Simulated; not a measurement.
Reactions of BH$_{6}$NOSi, SMILES `BO[SiH2]N`.

Computed with an electronic-structure code on PBE0-D4/def2-TZVP structures; ΔE is electronic, products minus reactants. CBS: MP2 limit from def2 TZ/QZ plus the TZ coupled-cluster correction, frozen cores. This one scheme is used for every species, atoms too. Functionals use def2-TZVPP. B3LYP here is the variant with VWN-RPA as its local correlation; programs differ in this. Open shells (•) are unrestricted, without spin–orbit coupling. Spin–orbit coupling would lower the free atoms: a little for B, O, Si. Elements past krypton have def2 core potentials. Bonds to In are less sure, by a few kJ/mol each and by 10 to 20 or more in all where they break to atoms, as the def2 sets lack core-valence functions. Each species was taken in one conformer, which may not be the lowest. Close contacts that the SMILES don't draw, and that count in the energies: In···N 2.39 Å in `N[SiH2][NH][InH2]`.

```csv
reaction,CCSD(T)/CBS(def2) (eV)
`BO[SiH2]N` + CH₃SH → `BO[SiH2]SC` + NH₃,?
`BO[SiH2]N` + `N[Si](O)(F)F` → `N[SiH2]O[Si](N)(F)F` + `BO`,-0.25
`BO[SiH2]N` + `NCN` → `NCN[SiH2]N` + `BO`,0.43
`BO[SiH2]N` + `[NH2][InH2]` → `N[SiH2][NH][InH2]` + `BO`,?
`BO[SiH2]N` → B• + 6 H• + N• + O• + Si•,37.53
`BO[SiH2]N` + H₂S → `BO[SiH2]S` + NH₃,0.02
`BO[SiH2]N` → `B[O]`• + `N[SiH2]`•,5.14
`BO[SiH2]N` + `OC(F)F` → `N[SiH2]C(O)(F)F` + `BO`,?
`BO[SiH2]N` + H–F → `BO[SiH2]F` + NH₃,-0.84
`BO[SiH2]N` → `BO` + `N[SiH]`,2.70
```

Question: Fill in the missing values. (Estimate.)

Answer: Computed: `BO[SiH2]N` + CH₃SH → `BO[SiH2]SC` + NH₃: 0.00 eV; `BO[SiH2]N` + `[NH2][InH2]` → `N[SiH2][NH][InH2]` + `BO`: +0.03 eV; `BO[SiH2]N` + `OC(F)F` → `N[SiH2]C(O)(F)F` + `BO`: +1.31 eV.

Largest T1 diagnostic: 0.040, for `B[O]`•, so its coupled-cluster energy is less sure.

Wall times of runs on species here (2 to 14 atoms): PBE0-D4/def2-TZVPP single point (20 runs), 0.15 to 6 s each on 2 to 4 threads, plus one NVIDIA H100 GPU for one of the runs; PBE0-D4/def2-TZVP vibrational analysis (16 runs), 1.2 s to 4.5 min each on 2 to 4 threads. They ran on various AMD EPYC, Arm Neoverse and Intel Xeon processors (where recorded). Some hosts and some GPUs were shared, and the program was a development build.
